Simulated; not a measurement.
Results of a calculation; reference values are marked as such.
Hg+, configuration [Xe] 4f14 5d9.75 6s1 6d0.25 (fractional occupations, a model configuration). Level of theory: scalar-relativistic Kohn-Sham, PBE, spin-unpolarised, spherical densities, finite nucleus; Fermi nuclear charge, rms radius 5.4648 fm (a radial shooting solver on a logarithmic mesh with Libxc functionals).

Radial electron density D(r) = 4 pi r^2 rho(r):

```
   r/bohr * D(r) (the largest magnitude, 149, reaches the edge; | marks zero)
0.0007404 |  *
0.0008759 |  *
 0.001028 |   *
 0.001216 |    *
 0.001438 |      *
 0.001701 |        *
 0.002013 |          *
 0.002362 |            *
 0.002794 |               *
 0.003305 |                  *
  0.00391 |                      *
 0.004625 |                          *
 0.005471 |                              *
  0.00642 |                                  *
 0.007595 |                                     *
 0.008984 |                                       *
  0.01063 |                                        *
  0.01257 |                                        *
  0.01475 |                                      *
  0.01745 |                                    *
  0.02065 |                                   *
  0.02442 |                                    *
  0.02889 |                                       *
   0.0339 |                                            *
   0.0401 |                                                  *
  0.04744 |                                                      *
  0.05612 |                                                      *
  0.06639 |                                                  *
   0.0779 |                                            *
  0.09216 |                                          *
    0.109 |                                             *
    0.129 |                                                  *
   0.1525 |                                                  *
   0.1805 |                                           *
   0.2118 |                                 *
   0.2505 |                            *
   0.2963 |                             *
   0.3505 |                                 *
   0.4147 |                               *
   0.4866 |                        *
   0.5756 |                *
   0.6809 |          *
   0.8055 |        *
   0.9529 |       *
    1.118 |      *
    1.323 |    *
    1.565 |  *
    1.851 | *
     2.19 |*
     2.57 |*
     3.04 *
    3.596 *
    4.253 *
    5.032 *
    5.952 *
    6.985 *
    8.262 *
    9.774 *
    11.56 *
    13.68 *
    16.05 *
```

D(r) has 4 maxima, at r = 0.0110, 0.0514, 0.142, 0.368 bohr, and minima at 0.0213, 0.0914, 0.261 bohr, inside which lie 1.88, 11.00, 30.02 electrons.

Run time: the run behind this needed 0.19 s of wall time on one thread (processor not recorded).
